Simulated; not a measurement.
The numbers below are computed, except where a source is named.
Species: the bohrium ion Bh4+. Configuration: [Rn] 5f14 6d2.5 6f0.5 (fractional occupations, a model configuration). Code: a radial shooting solver on a logarithmic mesh with Libxc functionals. Model: scalar-relativistic Kohn-Sham, r2SCAN, spin-polarised, spherical densities, finite nucleus; open shells are filled with parallel spins first (spin-orbit coupling, left out, can overturn this in heavy ions); meta-GGA in the generalised Kohn-Sham scheme; Fermi nuclear charge, rms radius 5.97 fm (estimated from 0.836 A^(1/3) + 0.57 fm).

Unscreened Slater integrals over Kohn-Sham orbitals (eV). They are taken over the spin-up orbitals.

integral     value
F0(6f,6f)   7.2229
F2(6f,6f)   3.9175
F4(6f,6f)   2.6112
F6(6f,6f)   1.9307
F0(6f,6d)   8.7646
F2(6f,6d)   3.3536
F4(6f,6d)   1.8908
G1(6f,6d)   2.8521
G3(6f,6d)   1.7851
G5(6f,6d)   1.2780
F0(6f,5f)   9.2936
F2(6f,5f)   1.3202
F4(6f,5f)  0.48447
F6(6f,5f)  0.28399
G0(6f,5f)  0.28674
G2(6f,5f)  0.32747
G4(6f,5f)  0.25977
G6(6f,5f)  0.20580
F0(6f,6p)   9.0454
F2(6f,6p)   2.3472
G2(6f,6p)  0.73817
G4(6f,6p)  0.53209
F0(6d,6d)   13.734
F2(6d,6d)   7.4686
F4(6d,6d)   5.0544
F0(6d,5f)   16.896
F2(6d,5f)   5.3058
F4(6d,5f)   2.7134
G1(6d,5f)   2.1012
G3(6d,5f)   1.8126
G5(6d,5f)   1.4393
F0(6d,6p)   15.525
F2(6d,6p)   7.7863
G1(6d,6p)   8.7892
G3(6d,6p)   5.5695
F0(5f,5f)   29.770
F2(5f,5f)   15.048
F4(5f,5f)   9.9640
F6(5f,5f)   7.3748
F0(5f,6p)   21.738
F2(5f,6p)   8.9768
G2(5f,6p)   4.7683
G4(5f,6p)   3.7058
F0(6p,6p)   18.690
F2(6p,6p)   10.289

Derived for the open shells (J is the average intra-shell exchange parameter used in DFT+U). 6d: Racah B = F2/49 - 5 F4/441 = 0.09511 eV, C = 35 F4/441 = 0.4011 eV, C/B = 4.22, F4/F2 = 0.677, J = (F2 + F4)/14 = 0.8945 eV. 6f: F4/F2 = 0.667, F6/F2 = 0.493, J = (286 F2 + 195 F4 + 250 F6)/6435 = 0.3282 eV.

The calculation behind this took 0.41 s of wall time on one thread (processor not recorded).
